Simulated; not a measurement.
C4H8O2S, triplet, at the geometry of the source list (a higher spin typed on purpose: for a closed-shell molecule this is an excited state); PBE0/6-31G run with an electronic-structure code.

This input is right and runs as meant.

Here is a job for the program.
Input:
```yaml
crystal:
  periodic: [false, false, false]
  atoms:
    - {symbol: O, position_ang: [2.15370000, 1.24870000, -0.46550000]}
    - {symbol: S, position_ang: [1.15940000, 0.77730000, 0.45840000]}
    - {symbol: O, position_ang: [1.34220000, 1.09490000, 1.84770000]}
    - {symbol: C, position_ang: [-0.51370000, 1.29520000, -0.08850000]}
    - {symbol: C, position_ang: [-1.04900000, 0.04500000, -0.74980000]}
    - {symbol: C, position_ang: [-0.58920000, -1.14330000, 0.10210000]}
    - {symbol: C, position_ang: [0.91180000, -1.02840000, 0.24590000]}
    - {symbol: H, position_ang: [-1.06620000, 1.57120000, 0.80460000]}
    - {symbol: H, position_ang: [-0.40910000, 2.14240000, -0.75690000]}
    - {symbol: H, position_ang: [-2.13640000, 0.06560000, -0.83280000]}
    - {symbol: H, position_ang: [-0.62890000, -0.04640000, -1.75360000]}
    - {symbol: H, position_ang: [-0.87980000, -2.08770000, -0.35970000]}
    - {symbol: H, position_ang: [-1.05670000, -1.08360000, 1.08710000]}
    - {symbol: H, position_ang: [1.31570000, -1.53460000, 1.11530000]}
    - {symbol: H, position_ang: [1.44640000, -1.31630000, -0.65430000]}
basis:
  gaussian:
    orbitals: 6-31G
hamiltonian:
  xc: pbe0
magnetization: {spin_polarized: true, initial_magnetization: 2}
```

It converges to -704.75304 Eh.

Edit:
```diff
 magnetization: {spin_polarized: true, initial_magnetization: 2}
+total_charge: 0.5
```

### Question
What does the program do after this edit?

### Answer
The charge isn't a whole number. The program stops before any SCF cycle: `Error: invalid value for 'total_charge': a molecule in open space takes a whole number`.

Edit:
```diff
   xc: pbe0
+total_charge: 1
 magnetization: {spin_polarized: true, initial_magnetization: 2}
```

### Question
What does the program do after this edit?

### Answer
The charge was typed as 1. The program stops before any SCF cycle: `Error: a molecule whose nuclei and cores have a total charge of 64 cannot have a net charge of 1 together with 2 unpaired electrons`.

Edit:
```diff
   xc: pbe0
-magnetization: {spin_polarized: true, initial_magnetization: 2}
+magnetization: {spin_polarized: true, initial_magnetization: 3}
```

### Question
Predict the outcome of the edited job.

### Answer
initial_magnetization was given the multiplicity, not the unpaired electrons. The program stops before any SCF cycle: `Error: a molecule whose nuclei and cores have a total charge of 64 cannot have a net charge of 0 together with 3 unpaired electrons`.

Edit:
```diff
 magnetization: {spin_polarized: true, initial_magnetization: 2}
+scf:
+  occupations: {method: fixed}
```

### Question
What happens when this is run?

### Answer
A plane-wave key was typed in a Gaussian-basis run. The program stops before any SCF cycle: `Error: invalid value for 'basis.gaussian': such a run doesn't read scf.occupations; remove what it names`.
